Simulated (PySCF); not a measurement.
Cartesian coordinates in Å; atom numbers follow the order of the lines, from 1:
```xyz
19

C     0.855    2.515   -0.666
C     1.006    1.313   -1.237
Si    0.159   -0.178   -0.550
O     1.245   -1.364   -0.215
C     2.531   -1.230    0.321
O    -1.059   -0.803   -1.501
C    -2.226   -0.973   -0.721
C    -2.163    0.047    0.428
O    -0.802    0.232    0.759
H     1.349    3.413   -1.053
H     0.225    2.643    0.221
H     1.651    1.224   -2.120
H     2.517   -1.377    1.415
H     3.189   -1.995   -0.119
H     2.973   -0.238    0.117
H    -2.262   -2.005   -0.325
H    -3.117   -0.818   -1.349
H    -2.719   -0.307    1.312
H    -2.604    1.011    0.114
```

Geometry: PBE0-D3(BJ)/def2-SVP; GIAO absolute shieldings from PySCF, gas phase, non-relativistic, averaged over equivalent atoms.

At KT3/pcSseg-1 (210 basis functions, 44 s wall time on 1 thread of an Arm Neoverse V2, shared host):
| atoms | σ (ppm) |
| --- | --- |
| C1 | 46.0 |
| C2 | 60.1 |
| C7/C8 | 114.2 |
| C5 | 130.1 |
| Si3 | 394.1 |
| O6/O9 | 270.3 |
| O4 | 276.3 |
| H11 | 25.06 |
| H10 | 25.08 |
| H12 | 25.52 |
| H16/H18 | 27.30 |
| H17/H19 | 27.42 |
| H13/H14/H15 | 27.65 |

Q: Estimate the result of repeating the calculation with PBE0/pcSseg-1.

A: 
```json
{"atoms": "C1", "σ at PBE0/pcSseg-1": "33.5", "change": "-12.5"}
{"atoms": "C2", "σ at PBE0/pcSseg-1": "49.3", "change": "-10.8"}
{"atoms": "C7/C8", "σ at PBE0/pcSseg-1": "117.1", "change": "+2.9"}
{"atoms": "C5", "σ at PBE0/pcSseg-1": "132.7", "change": "+2.6"}
{"atoms": "Si3", "σ at PBE0/pcSseg-1": "376.9", "change": "-17.2"}
{"atoms": "O6/O9", "σ at PBE0/pcSseg-1": "284.4", "change": "+14.1"}
{"atoms": "O4", "σ at PBE0/pcSseg-1": "290.6", "change": "+14.3"}
{"atoms": "H11", "σ at PBE0/pcSseg-1": "24.69", "change": "-0.37"}
{"atoms": "H10", "σ at PBE0/pcSseg-1": "24.75", "change": "-0.33"}
{"atoms": "H12", "σ at PBE0/pcSseg-1": "25.19", "change": "-0.33"}
{"atoms": "H16/H18", "σ at PBE0/pcSseg-1": "27.29", "change": "-0.01"}
{"atoms": "H17/H19", "σ at PBE0/pcSseg-1": "27.42", "change": "+0.00"}
{"atoms": "H13/H14/H15", "σ at PBE0/pcSseg-1": "27.67", "change": "+0.02"}
```

The largest change is at Si3 (silicon bonded to C, 3 O, in a 5-membered ring). Cost: 210 basis functions, 35 s wall time on 1 thread of an Arm Neoverse V2, shared host. The order of the carbon signals is the same at both levels.
